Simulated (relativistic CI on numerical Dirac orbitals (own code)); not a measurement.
## One change at a time: Rf⁶⁸⁺

Base calculation: Dirac-Coulomb-Breit CI, separate exchange-only KLI orbitals for each configuration, model QED, unscaled Slater integrals.

CI space (outside the closed core [Ar] 3d10): 4s²4p⁶, 4s²4p⁵4d, 4s²4p⁵4f, 4s4p⁶4d, 4s4p⁶4f, 4s²4p⁵5s, 4p⁶4d4f, 4s²4p⁵5p, 4s²4p⁵5d, 4s4p⁶5s, 4s²4p⁵5f, 4s²4p⁵5g, 4s4p⁶5p, 4p⁶4f5s, 4s4p⁶5d, 4s²4p⁵6s, 4s4p⁶5f, 4s²4p⁵6p, 4s4p⁶5g, 4s²4p⁵6d, 4s²4p⁵6f, 4p⁶4d², 4p⁵4d³, 4p⁵4d²4f, 4p⁵4d²5s, 4p⁵4d²5p, 4p⁶4f², 4p⁵4d4f², 4p⁵4f³, 4p⁵4f²5s, 4p⁵4f²5p, 4p⁶4d5s, 4p⁵4d4f5s, 4p⁵4d5s², 4p⁵4d5s5p. Double excitations out of closed p, d and f shells are left out; levels of such configurations are missing from the list, as are those of other unlisted configurations, and high levels can miss mixing partners. These lack a partner that the ground configuration has and come out too high: 4s²4p⁵5d, 4s²4p⁵5f, 4s²4p⁵5g, 4s²4p⁵6s, 4s²4p⁵6p.

Variants: (1) one mean potential for all configurations. Shifts of the energy above 4s²4p⁶ ¹S0, in eV, for the lowest level and the first level of each name with at least 55 % of one term (blank where a level changes its place among those of its configuration and J or its character, or is not in the variant):

```csv
Level,Base,Δ(1)
4s²4p⁶ ¹S0,0.00,0.00
4s²4p⁵4d ³P°0,260.02,-0.21
4s²4p⁵4d ³P°1,270.03,-0.21
4s²4p⁵4d ³F°4,380.42,-0.21
4s²4p⁵4d ³D°3,393.24,-0.21
4s²4p⁵4d ¹P°1,422.11,-0.21
4s²4p⁵4f ³D1,694.53,-0.56
4s²4p⁵4f ³D2,704.28,-0.56
4s²4p⁵4f ³G5,735.44,-0.56
4s²4p⁵4f ³F4,746.68,-0.56
4s²4p⁵4f ¹D2,747.40,-0.56
4s²4p⁵4d ³F°2,869.00,-0.21
4s4p⁶4d ³D1,1085.11,-0.22
4s4p⁶4d ³D2,1090.81,-0.22
4s4p⁶4d ³D3,1196.74,-0.22
4s4p⁶4d ¹D2,1210.41,-0.22
4s²4p⁵4f ³G3,1302.49,-0.57
4s4p⁶4f ³F°2,1517.11,-0.58
4s4p⁶4f ³F°3,1520.35,-0.58
4s4p⁶4f ³F°4,1552.54,-0.58
4s4p⁶4f ¹F°3,1559.05,-0.58
4s²4p⁵5s ³P°2,1655.25,-1.22
```

At this charge energies of transitions that change n are usually good to better than 1 %, and those within a shell (Δn = 0) to a few per cent.

Ionisation energy from the two ground configurations alone: base 5124.11 eV. The NIST ASD value (theoretical) is 5130 eV.

LS names give the leading component of a level, which can be under half, so a name can repeat, a term be missing and a line seem to break the LS rules.

Of two timed runs behind this, the shorter needed 2.3 s of wall time and the longer 3.2 s, on one thread of AMD EPYC 9R14 (Zen 4). The hosts were shared with other jobs, which can slow a run.
